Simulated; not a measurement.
Final energies of [C4H9O2Si]+ in kcal/mol relative to the state "singlet", each level at its own relaxed geometry (unnamed code in def2-SVP; open shells unrestricted; singlets unrestricted at PBE, unrestricted at r2SCAN, unrestricted at PBE0). An optimiser finds the nearest stationary point, so a lower structure may exist.

The multiplicity alone is fixed; the levels may sit in different spatial states of the open shells.

The structure taken as zero, at PBE0/def2-SVP:

```xyz
16

C     -2.7786    -0.7076     0.1342
C     -1.5203    -1.1731     0.2318
Si    -0.1161    -0.0670     0.0134
O      1.4074    -0.4864     0.1013
C      2.2469    -1.6182     0.3295
O     -0.4304     1.4540    -0.2924
C      0.3085     2.6565    -0.5311
H     -3.0033     0.3428    -0.0776
H     -3.6352    -1.3775     0.2665
H     -1.3280    -2.2306     0.4449
H      1.6550    -2.5262     0.5101
H      2.8771    -1.4022     1.2015
H      2.8805    -1.7541    -0.5560
H      1.3897     2.4679    -0.4961
H      0.0217     3.0372    -1.5195
H      0.0253     3.3846     0.2394
```
Charge +1, spin multiplicity 1.

```tsv
state	ends at PBE0 as	PBE	r2SCAN	PBE0
singlet	bonds of the start (Cs)	0.0	0.0	0.0
triplet	bonds of the start (Cs)	58.5	52.8	?
```

Question: Estimate the withheld PBE0 energies.

Answer: 
- triplet, PBE0: 57.1
